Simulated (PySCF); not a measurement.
## The 41-electron isoelectronic series, non-relativistic

Calculated with PySCF 2.14 from differences of total energies of unrestricted determinants, without spin-orbit coupling. Each ion has its own even-tempered basis scaled to its charge (18s12p9d4f3g for the first); frozen: [Ar] 3d10. Ionisation energies in eV.

```csv
ion,configuration,UHF,LDA,PBE,PBE0,r2SCAN,MP2 (outer shells),"NIST (with spin-orbit, Breit and QED)"
Dy²⁵⁺,[Kr] 4d5 (6S),883.66,883.78,883.71,884.16,884.57,884.00,872 ± 4 (t)
Er²⁷⁺,[Kr] 4d5 (6S),1002.0,1002.0,1002.0,1002.4,1002.9,1002.2,989 ± 4 (t)
Yb²⁹⁺,[Kr] 4d5 (6S),1127.3,1127.3,1127.2,1127.7,1128.2,1127.4,1114 ± 4 (t)
Hf³¹⁺,[Kr] 4d5 (6S),1259.5,1259.4,1259.4,1259.9,1260.4,1259.6,1245 ± 4 (t)
W³³⁺,[Kr] 4d5 (6S),1398.6,1398.5,1398.5,1399.0,1399.5,1398.7,1386.8 ± 1.4 (s)
Os³⁵⁺,[Kr] 4d5 (6S),1544.6,1544.5,1544.5,1545.0,1545.5,1544.6,1528 ± 5 (t)
Pt³⁷⁺,[Kr] 4d5 (6S),1697.6,1697.4,1697.4,1697.9,n/a,1697.5,1680 ± 4 (t)
Hg³⁹⁺,[Kr] 4d5 (6S),1857.5,1857.3,1857.2,1857.8,1858.3,1857.4,1839 ± 4 (t)
Pb⁴¹⁺,[Kr] 4d5 (6S),2024.3,2024.0,2024.0,2024.5,2025.1,2024.0,2004 ± 4 (t)
Po⁴³⁺,[Kr] 4d5 (6S),2197.9,2197.5,2197.5,2198.1,2198.7,2197.6,2177 ± 4 (t)
```

Each ion has its own basis, so a series isn't perfectly smooth.

NIST values marked (s) are semi-empirical, (t) theoretical. Open shells are high-spin determinants of the terms that Hund's rules give; for the heavier ions, far from LS coupling, these are not the ground levels.

All relativistic terms are absent from the calculated values; where these lie close to NIST, scalar and spin-orbit shifts of opposite sign can cancel.
